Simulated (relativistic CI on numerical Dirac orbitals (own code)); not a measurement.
## Ds51+: computed level list

Computed by Dirac-Coulomb-Breit CI, KLI orbitals optimised for each configuration, a model potential for QED, unscaled Slater integrals (own radial code, finite nucleus).

CI space (outside the closed core [Ar] 3d10): 4s2 4p6 4d10 4f13, 4s2 4p6 4d9 4f14, 4s2 4p6 4d10 4f12 5s, 4s2 4p6 4d10 4f11 5s2, 4s2 4p6 4d10 4f12 5p, 4s2 4p5 4d10 4f14, 4s2 4p6 4d10 4f11 5s 5p, 4s2 4p6 4d9 4f13 5s, 4s2 4p6 4d10 4f12 5d, 4s2 4p6 4d9 4f12 5s2, 4s2 4p6 4d10 4f11 5s 5d, 4s2 4p6 4d10 4f11 5p2, 4s2 4p6 4d8 4f14 5s, 4s 4p6 4d10 4f14, 4s2 4p6 4d10 4f12 5f, 4s2 4p6 4d9 4f13 5p, 4s2 4p6 4d9 4f12 5s 5p, 4s2 4p6 4d10 4f11 5p 5d, 4s2 4p6 4d8 4f14 5p, 4s2 4p6 4d10 4f12 6s, 4s2 4p6 4d10 4f12 5g, 4s2 4p6 4d8 4f13 5s2, 4s2 4p6 4d9 4f12 5p2, 4s2 4p6 4d10 4f11 5d2, 4s2 4p6 4d9 4f13 5d, 4s2 4p5 4d10 4f12 5s2, 4s2 4p6 4d10 4f12 6p, 4s2 4p6 4d8 4f14 5d, 4s2 4p5 4d9 4f14 5s, 4s2 4p5 4d10 4f13 5s, 4s2 4p6 4d10 4f12 6d, 4s2 4p6 4d10 4f12 7s, 4s2 4p6 4d9 4f13 6s, 4p6 4d10 4f14 5s. Levels of other configurations are missing.

The lowest level is 4s2 4p6 4d10 4f13 2F°_7/2, with 100 % of that term; Hund's rules for 4s2 4p6 4d10 4f13 give 2F° with J = 7/2, in agreement.

```csv
No.,Configuration,Term,J,E (Ry),%,Landé g,jj configuration (%)
1,4s2 4p6 4d10 4f13,2F°,7/2,0.0000,100,1.134,4f7/2^7 (100)
2,4s2 4p6 4d10 4f13,2F°,5/2,2.5241,100,0.847,4f5/2^5 4f7/2^8 (100)
3,4s2 4p6 4d10 4f12 5s,4H,13/2,29.6492,93,1.211,4f7/2^6 5s (99)
4,4s2 4p6 4d10 4f12 5s,2H,11/2,29.8096,62,1.080,4f7/2^6 5s (99)
5,4s2 4p6 4d10 4f12 5s,4F,9/2,29.8233,62,1.234,4f7/2^6 5s (100)
6,4s2 4p6 4d10 4f12 5s,2F,7/2,29.9267,41,1.034,4f7/2^6 5s (100)
7,4s2 4p6 4d10 4f12 5s,2D,5/2,30.4463,52,1.272,4f7/2^6 5s (99)
8,4s2 4p6 4d10 4f12 5s,2D,3/2,30.4820,54,0.878,4f7/2^6 5s (98)
9,4s2 4p6 4d10 4f12 5s,2S,1/2,31.4241,44,2.058,4f7/2^6 5s (98)
10,4s2 4p6 4d10 4f12 5s,4H,11/2,32.1703,69,1.110,4f5/2^5 4f7/2^7 5s (100)
11,4s2 4p6 4d10 4f12 5s,4H,9/2,32.1724,72,0.963,4f5/2^5 4f7/2^7 5s (100)
12,4s2 4p6 4d10 4f12 5s,4F,7/2,32.3313,63,1.067,4f5/2^5 4f7/2^7 5s (100)
13,4s2 4p6 4d10 4f12 5s,2G,9/2,32.3788,38,1.112,4f5/2^5 4f7/2^7 5s (100)
14,4s2 4p6 4d10 4f12 5s,4F,5/2,32.4403,65,0.970,4f5/2^5 4f7/2^7 5s (100)
15,4s2 4p6 4d10 4f12 5s,2F,7/2,32.4669,55,1.062,4f5/2^5 4f7/2^7 5s (100)
16,4s2 4p6 4d10 4f12 5s,4P,5/2,32.9324,55,1.292,4f5/2^5 4f7/2^7 5s (98)
17,4s2 4p6 4d10 4f12 5s,4F,3/2,32.9692,37,1.072,4f5/2^5 4f7/2^7 5s (96)
18,4s2 4p6 4d10 4f12 5s,2I,13/2,33.0534,93,1.079,4f5/2^5 4f7/2^7 5s (99)
19,4s2 4p6 4d10 4f12 5s,2I,11/2,33.0670,92,0.928,4f5/2^5 4f7/2^7 5s (99)
20,4s2 4p6 4d10 4f12 5s,4P,3/2,33.2764,65,1.565,4f5/2^5 4f7/2^7 5s (99)
21,4s2 4p6 4d10 4f12 5s,2P,1/2,33.3873,68,1.293,4f5/2^5 4f7/2^7 5s (100)
22,4s2 4p6 4d10 4f12 5s,4H,7/2,34.7493,69,0.735,4f5/2^4 4f7/2^8 5s (100)
23,4s2 4p6 4d10 4f12 5s,2H,9/2,34.8539,47,0.977,4f5/2^4 4f7/2^8 5s (100)
24,4s2 4p6 4d10 4f12 5s,2D,3/2,35.2888,44,0.715,4f5/2^4 4f7/2^8 5s (97)
25,4s2 4p6 4d10 4f12 5s,2D,5/2,35.3212,42,1.116,4f5/2^4 4f7/2^8 5s (99)
26,4s2 4p6 4d10 4f12 5s,2S,1/2,36.5300,56,1.961,4f5/2^4 4f7/2^8 5s (98)
27,4s2 4p6 4d9 4f14,2D,5/2,37.3713,100,1.190,4d5/2^5 (100)
28,4s2 4p6 4d10 4f12 5p,4G°,11/2,37.7045,55,1.184,4f7/2^6 5p1/2 (99)
29,4s2 4p6 4d10 4f12 5p,2I°,13/2,37.8048,43,1.107,4f7/2^6 5p1/2 (99)
30,4s2 4p6 4d10 4f12 5p,2F°,7/2,37.8711,32,1.187,4f7/2^6 5p1/2 (100)
```

Energies count from the lowest computed level; ° marks odd parity. Filled j subshells are mostly left out of the jj labels.

The mean weight of the leading LS term, summed over parents, in these 30 levels is 62 %, and that of the leading jj configuration (from the same eigenvectors) 99 %, so jj coupling describes them better and the LS labels are nominal.

At this charge energies of transitions that change n are usually good to better than 1 %, and those within a shell (Δn = 0) to a few per cent.

LS names give the leading component of a level, which can be under half, so a name can repeat, a term be missing and a line seem to break the LS rules.

The calculation behind this needed 15 s (wall time) on one thread (processor not recorded).
